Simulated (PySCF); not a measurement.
# Distorted geometries of ThOSe

ThOSe (singlet). PySCF 2.14.0, RKS PBE, Th Stuttgart RSC 1997 with ECP60, O def2-SVP, Se def2-SVP; non-relativistic Hamiltonian with scalar-relativistic core potentials where named; density fitting; no spin-orbit coupling. Relaxed geometry:

```xyz
3

Th   -0.6653   -0.0018    0.6355
O     0.5976    0.0016    2.0163
Se    0.3237    0.0009   -1.7684
```

Order these distorted geometries by energy above the relaxed one, lowest first.
A.
```xyz
3

Th   -0.6083   -0.0790    0.8051
O     0.6463   -0.0260    1.8692
Se    0.2179    0.1057   -1.7909
```
B.
```xyz
3

Th   -0.7406   -0.0261    0.7863
O     0.8696    0.1205    1.8605
Se    0.1269   -0.0937   -1.7634
```
C.
```xyz
3

Th   -0.6660    0.0326    0.6547
O     0.5877   -0.0093    1.9996
Se    0.3343   -0.0226   -1.7709
```

C (0.02 eV), B (0.22 eV), A (1.44 eV).

Which forces (eV/Å) act in the one that lies 0.22 eV up?


```
Th   3.01  0.18 -0.18
O   -2.31 -0.20 -1.14
Se  -0.70  0.01  1.32
```
Forces carry noise of the integration grid, about 0.01 to 0.03 eV/Å.

Cost: 5 timed runs behind this (inputs of 3 atoms) needed 3.7 s to 2 min of wall time each (median 4.4 s), on 4 threads of Arm Neoverse V2. The hosts were shared, so the times are rough.
